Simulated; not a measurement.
Values are calculated unless marked as measured or tabulated.
Q: All-electron atom: the seaborgium ion Sg5+ in [Rn] 5f14 6d1 (the NIST ground configuration). Level of theory: scalar-relativistic Kohn-Sham, LDA (Slater exchange, Perdew-Wang correlation), spin-polarised, spherical densities, finite nucleus; open shells are filled with parallel spins first (spin-orbit coupling, left out, can overturn this in heavy ions); Fermi nuclear charge, rms radius 5.97 fm (estimated from 0.836 A^(1/3) + 0.57 fm) (a radial shooting solver on a logarithmic mesh with Libxc functionals). Some entries of the table are withheld. Estimate them.

orbital  occ.  eigenvalue (eV)  <1/r> (bohr^-1)  <r^2> (bohr^2)
1s down     1        -165637.6            163.0       0.0001704
1s up       1        -165637.6            163.0       0.0001704
2s up       1        -32877.42            38.53        0.002495
2s down     1        -32877.39            38.53        0.002495
2p up       3        -25652.84            29.09        0.002456
2p down     3        -25652.82            29.09        0.002456
3s up       1        -8707.186            13.92         0.01611
3s down     1        -8707.173            13.92         0.01611
3p up       3        -6761.898            11.34         0.01855
3p down     3        -6761.885            11.34         0.01855
3d up       5        -5435.232            10.31         0.01570
3d down     5        -5435.211            10.31         0.01570
4s up       1        -2440.883            6.106         0.07237
4s down     1        -2440.858            6.106         0.07237
4p up       3        -1809.578            5.112         0.08884
4p down     3        -1809.553            5.112         0.08884
4d up       5        -1304.367            4.595         0.09578
4d down     5        -1304.338            4.595         0.09578
4f up       7        -813.4117            4.249         0.08823
4f down     7        -813.3850            4.249         0.08823
5s up       1        -634.0511            2.870          0.2858
5s down     1        -633.9955            2.870          0.2858
5p up       3        -426.9112            2.393          0.3765
5p down     3        -426.8592            2.393          0.3765
5d up       5        -248.2037            2.025          0.4964
5d down     5        -248.1436            2.025          0.4961
6s up       1        -145.6240            1.251           1.286
6s down     1        -145.3117            1.253           1.282
6p up       3         -94.3079           0.9746           1.983
6p down     3         -93.7454           0.9779           1.973
5f up       7         -84.6837            1.529          0.8618
5f down     7         -84.5205            1.532          0.8571
6d up       1         -52.8018              (1)           3.643
6d down     0         -51.9869              (2)           3.638

A: 
(1) 6d up <1/r> (bohr^-1): 0.6999
(2) 6d down <1/r> (bohr^-1): 0.7018

Run time: the run behind this took 0.45 s (wall time) on one thread (processor not recorded).
